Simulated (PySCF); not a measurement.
Highest harmonic wavenumber (cm⁻¹) of eight silicon and germanium compounds: PBE-D3(BJ) beside B3LYP-D3(BJ), computed with PySCF for isolated molecules in the bases named; differences from unrounded values. The eight are the first of their class met in an unordered collection, after screening for sound electronic states; none was chosen by its value. Each level has its own optimised geometry.

```tsv
molecule	basis	B3LYP-D3(BJ)	PBE-D3(BJ)	difference
CH₈FNSi₂, SMILES CN([SiH3])[SiH2]F	def2-SVP	3096	3035	-62
Si(Cl)(Me)2(NH2) (C₂H₈ClNSi), SMILES N[Si](Cl)(C)C	def2-SVP	3641	3563	-77
Ge(H)(OH)2(OMe) (CH₆GeO₃), SMILES C[O][GeH]([OH])[OH]	def2-SVP	3834	3721	-113
Si(H)2(Me)(NHMe) (C2H9NSi), SMILES CN[SiH2]C	def2-SVP	3590	3512	-78
Si(F)2(Cl)(vinyl) (C₂H₃ClF₂Si), SMILES F[Si](F)(Cl)C=C	def2-SVP	3223	3160	-63
H8N2Si3, SMILES [SiH]1([SiH2]N[SiH2]1)N	def2-SVP	3652	3571	-80
C2H8O2Si, SMILES C[C@H](O)[SiH2]O	def2-SVP	3795	3666	-128
C4H11NSi, SMILES C/C=C/[Si@H](C)N	def2-SVP	3653	3573	-81
```

PBE-D3(BJ) lies below B3LYP-D3(BJ) in 8 and above it in 0 of the eight; the mean signed difference is -85 and the largest -128 cm⁻¹.
